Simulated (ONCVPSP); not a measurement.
# Cutoff test, Am, ONCV

Am, optimised norm-conserving Vanderbilt (ONCV), made with ONCVPSP 4.0.1 (LDA (Perdew-Zunger), fully relativistic). Core [Xe] 4f14 5d10, reference 5f7 6s2 6p6 7s0.5 (charge +1.5). Waves: 6s+7s: rc 1.80 bohr, ncon 3, nbas 7, qcut 5.6 1/bohr, 2 projectors; 6p: rc 2.55 bohr, ncon 4, nbas 7, qcut 6 1/bohr, 2 projectors, debl 2.7 Ha; d scattering state at 0.2 Ha: rc 2.35 bohr, ncon 4, nbas 7, qcut 4.7 1/bohr, 2 projectors, debl 3.3 Ha; 5f: rc 1.75 bohr, ncon 5, nbas 10, qcut 8.6 1/bohr, 2 projectors, debl 1.7 Ha. Local part: polynomial inside 1.45 bohr (lpopt 5, dvloc0 4 Ha). Core correction: none.

Open shells are filled in proportion to 2j + 1.

In the d channel the program set the typed energies aside and used 0.050, 3.350 Ha (j = l + 1/2; the other j can differ).

**Question.** For each optimised wave give the share of its norm inside rc, the residual kinetic energy above qcut (Ha) and the cutoffs (Ha) for errors of 10, 1, 0.1 and 0.01 mHa per electron.

**Answer.**

```csv
wave,norm inside rc,residual KE,10 mHa,1 mHa,0.1 mHa,0.01 mHa
6s,0.837,7.8e-05,10.4,13.0,15.6,48.6
7s,0.057,3.8e-05,8.7,12.2,14.6,22.9
6p j=3/2,0.884,8.0e-08,4.0,9.6,12.4,14.3
p projector 2 j=3/2,0.123,1.4e-06,6.4,11.7,14.4,16.4
6p j=1/2,0.956,4.6e-08,5.2,6.7,8.1,12.6
p projector 2 j=1/2,0.144,1.6e-06,5.3,10.3,14.0,16.4
d projector 1 j=5/2,0.154,2.4e-05,3.5,4.9,8.1,17.4
d projector 2 j=5/2,0.111,9.5e-04,7.3,11.1,32.1,40.7
d projector 1 j=3/2,0.420,2.4e-05,4.0,5.4,7.4,17.9
d projector 2 j=3/2,0.118,7.8e-04,7.1,10.7,32.7,41.1
5f j=7/2,0.781,4.6e-04,30.3,35.2,89.6,136.9
f projector 2 j=7/2,0.068,3.8e-04,28.7,34.7,50.9,140.2
5f j=5/2,0.805,5.2e-04,30.6,35.5,94.2,137.7
f projector 2 j=5/2,0.068,4.2e-04,28.9,35.0,52.4,144.0
```

The occupied waves need 35 Ha and 94 Ha for 1 and 0.1 mHa. Note: no bound ghost flagged; GHOST(+) flagged for s at 69.7 eV, p3/2 at 137.0 eV.

Cost: the ONCVPSP run behind this took 7.1 s of wall time on one thread (processor not recorded). The command was `oncvpspr.x < Am.dat > Am.out`.
